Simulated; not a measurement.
Results of a calculation; reference values are marked as such.
Problem. The uranium ion U3+ is in [Rn] 5f3. Code: a radial shooting solver on a logarithmic mesh with Libxc functionals. Model: scalar-relativistic Kohn-Sham, PBEsol, spin-polarised, spherical densities, finite nucleus; Fermi nuclear charge, rms radius of each element as measured or else 0.836 A^(1/3) + 0.57 fm. Open shells are filled with parallel spins first. One electron is removed from 6p, 5f, 6s, 5d in turn, with full relaxation. Which removal costs least, and what does each cost?

Solution. 5f 33.361 eV; 6p 50.347 eV; 6s 75.848 eV; 5d 129.36 eV. The 5f electron leaves first.

Run times: 5 timed runs behind this took 0.34 to 0.35 s of wall time each (median 0.34 s), on one thread (processor not recorded).
